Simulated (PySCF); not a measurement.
# Pm(OCH3)3: from a saddle point downhill

PySCF 2.14.0, RKS PBE, Pm lcecp-1-SVP with ECP50, O def2-SVP, C def2-SVP, H def2-SVP; non-relativistic Hamiltonian with scalar-relativistic core potentials where named; density fitting; no spin-orbit coupling. Relaxed within the symmetry of its start, the geometry (C3h) is

```xyz
16

Pm    0.0000    0.0000    0.0000
O     2.1300    0.0037    0.0000
C     3.5210   -0.0017    0.0000
H     3.9422    0.5182   -0.8952
H     3.9422    0.5182    0.8952
H     3.9429   -1.0370    0.0000
O    -1.0682    1.8428    0.0000
C    -1.7590    3.0501    0.0000
H    -2.4199    3.1550   -0.8952
H    -2.4199    3.1550    0.8952
H    -1.0734    3.9331    0.0000
O    -1.0618   -1.8465    0.0000
C    -1.7620   -3.0485    0.0000
H    -1.5224   -3.6732   -0.8952
H    -1.5224   -3.6732    0.8952
H    -2.8695   -2.8962    0.0000
```

and its lowest harmonic modes are -58, -58, -58, -27, 45, 45 cm⁻¹ (negative: unstable). It was moved along the lowest mode and relaxed again, within the group C3 that the move left.

(1) Where does it end, and how much lower?

(2) How do the contacts change?

(3) Is the end a minimum?

An lcecp potential fixes the number of 4f electrons, so in runs with it no electron can move into or out of that shell.

State: singlet in the valence, with the 4f electrons in the core potential.

Results:

(1) In C3, 0.000 eV lower, after 3 steps:
```xyz
16

Pm    0.0000    0.0000   -0.0196
O     2.1300    0.0048   -0.0032
C     3.5211   -0.0010    0.0119
H     3.9506    0.3037   -0.9738
H     3.9367    0.7063    0.7711
H     3.9395   -1.0109    0.2461
O    -1.0692    1.8423   -0.0032
C    -1.7597    3.0499    0.0119
H    -2.2383    3.2695   -0.9738
H    -2.5800    3.0562    0.7711
H    -1.0943    3.9172    0.2461
O    -1.0609   -1.8471   -0.0032
C    -1.7614   -3.0489    0.0119
H    -1.7123   -3.5732   -0.9738
H    -1.3567   -3.7624    0.7711
H    -2.8452   -2.9063    0.2461
```

(2) 
```csv
contact,saddle (Å),end (Å)
Pm1–O2 (OCH3),2.130,2.130
Pm1–O7 (OCH3),2.130,2.130
Pm1–O12 (OCH3),2.130,2.130
```


(3) Probably not: 4 of the modes stay unstable (below −25 cm⁻¹), though so soft as to be near the noise; lowest modes -38, -37, -37, -26, 47, 47 cm⁻¹.

Cost: 4 timed runs behind this (inputs of 16 atoms) took 35 s to 4.8 min of wall time each, on 4 threads of AMD EPYC 7R43 (Zen 3). The hosts were shared with other jobs.
